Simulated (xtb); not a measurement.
xtb input (GFN1-xTB):

```bash
xtb mol.xyz --gfn 1 --sp --chrg 1 --uhf 0
```
mol.xyz:
```
6

F      0.66129131     0.55969475    -0.91586189
H      0.63578828     0.50609220    -1.85111092
O     -0.64788078    -0.54862392     0.88881943
H     -0.09629522    -1.12242228     1.45431959
H     -0.13496538    -0.11661944     0.11449407
H     -1.17310316     0.08468821     1.41449881
```

End of the output:

```
         :::::::::::::::::::::::::::::::::::::::::::::::::::::
         ::                     SUMMARY                     ::
         :::::::::::::::::::::::::::::::::::::::::::::::::::::
         :: total energy             -11.466793418755 Eh    ::
         :: gradient norm              0.012389679135 Eh/a0 ::
         :: HOMO-LUMO gap              8.380318969732 eV    ::
         ::.................................................::
         :: SCC energy               -11.525651274137 Eh    ::
         :: -> electrostatic           0.165407711012 Eh    ::
         :: repulsion energy           0.059455282960 Eh    ::
         :: dispersion energy         -0.000597427578 Eh    ::
         :: halogen bond corr.         0.000000000000 Eh    ::
         :: add. restraining           0.000000000000 Eh    ::
         :: total charge               1.000000000000 e     ::
         :::::::::::::::::::::::::::::::::::::::::::::::::::::

           -------------------------------------------------
          |                Property Printout                |
           -------------------------------------------------

    * Orbital Energies and Occupations

         #    Occupation            Energy/Eh            Energy/eV
      -------------------------------------------------------------
         1        2.0000           -1.1176425             -30.4126
         2        2.0000           -1.0746753             -29.2434
         3        2.0000           -0.9566642             -26.0322
         4        2.0000           -0.9521651             -25.9097
         5        2.0000           -0.8806560             -23.9639
         6        2.0000           -0.8146468             -22.1677
         7        2.0000           -0.7744658             -21.0743
         8        2.0000           -0.7742602             -21.0687 (HOMO)
         9                         -0.4662891             -12.6884 (LUMO)
        10                         -0.3796752             -10.3315
        11                         -0.3400712              -9.2538
        12                         -0.3010357              -8.1916
        13                         -0.0268178              -0.7297
        14                          0.0216890               0.5902
        15                          0.0795228               2.1639
Note: The following floating-point exceptions are signalling: IEEE_DENORMAL
normal termination of xtb
        16                          0.1164828               3.1697
      -------------------------------------------------------------
                  HL-Gap            0.3079711 Eh            8.3803 eV
             Fermi-level           -0.6202747 Eh          -16.8785 eV

  Mulliken/CM5 charges         n(s)   n(p)   n(d)
     1F    -0.38862 -0.47196   1.821  5.567  0.000
     2H     0.47938  0.54568   0.521  0.000  0.000
     3O    -0.51227 -0.97716   1.697  4.815  0.000
     4H     0.47331  0.63417   0.527  0.000  0.000
     5H     0.47490  0.63509   0.525  0.000  0.000
     6H     0.47331  0.63417   0.527  0.000  0.000

Wiberg/Mayer (AO) data.
largest (>0.10) Wiberg bond orders for each atom

 ---------------------------------------------------------------------------
     #   Z sym  total        # sym  WBO       # sym  WBO       # sym  WBO
 ---------------------------------------------------------------------------
     1   9 F    0.941 --     2 H    0.769     5 H    0.137
     2   1 H    0.769 --     1 F    0.769
     3   8 O    2.218 --     6 H    0.771     4 H    0.771     5 H    0.644
     4   1 H    0.777 --     3 O    0.771
     5   1 H    0.786 --     3 O    0.644     1 F    0.137
     6   1 H    0.777 --     3 O    0.771
 ---------------------------------------------------------------------------

Topologies differ in total number of bonds
Writing topology from bond orders to xtbtopo.mol

 dipole moment from electron density (au)
     X       Y       Z
  -0.4716  -0.3961   0.7462  total (Debye):    2.459

           -------------------------------------------------
          | TOTAL ENERGY              -11.466793418755 Eh   |
          | GRADIENT NORM               0.012389679135 Eh/α |
          | HOMO-LUMO GAP               8.380318969732 eV   |
           -------------------------------------------------

------------------------------------------------------------------------
------------------------------------------------------------------------
 total:
 SCF:
```

It need not be the lowest isomer of its formula.
